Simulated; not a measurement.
Species: Cl7+. Configuration: [He] 2s2 2p5 3p1 (not the ground configuration).

All-electron calculation, non-relativistic Kohn-Sham, PBEsol, spin-polarised, spherical densities, point nucleus; open shells are filled with parallel spins first. Program: a radial shooting solver on a logarithmic mesh with Libxc functionals.

Energy parts (hartree):
total: -436.07734
kinetic: 435.68465
electron-nucleus: -978.83366
Hartree: 129.80443
exchange-correlation: -22.73275

Orbitals (lengths in bohr, moments of r in powers of bohr; <r^-3> diverges for s and p1/2; r(90%) holds 90 % of the orbital's charge):
orbital  occ.  eigenvalue (hartree)  <r^-3>  r(90%)      <r>
1s up       1             -107.2513       -   0.163  0.09145
1s down     1             -107.1507       -   0.163  0.09138
2s up       1             -15.03816       -   0.672   0.4327
2s down     1             -14.86852       -   0.674   0.4336
2p up       3             -12.99720   109.7   0.639   0.3886
2p down     2             -12.80005   108.9   0.642   0.3901
3s up       0              -4.83504       -    1.73    1.189
3s down     0              -4.65038       -    1.73    1.185
3p up       1              -4.28025   18.79    1.80    1.212
3p down     0              -4.09337   19.18    1.80    1.209
3d up       0              -3.49933   2.028    1.82    1.190

The highest occupied level is 3p up at -116.47 eV. The configuration is held as typed, so some empty levels lie below it. Spin moment in Bohr magnetons: 2. The electron density at the nucleus is 3210 e/bohr^3. The density falls to 0.001 e/bohr^3 at r = 2.29 bohr. The spin density at the nucleus is -0.813 e/bohr^3 (1s -1.898, 2s 1.084), a Fermi contact field of -42.6 T.

Time and hardware: the run behind this needed 0.1 s of wall time on one thread (processor not recorded).
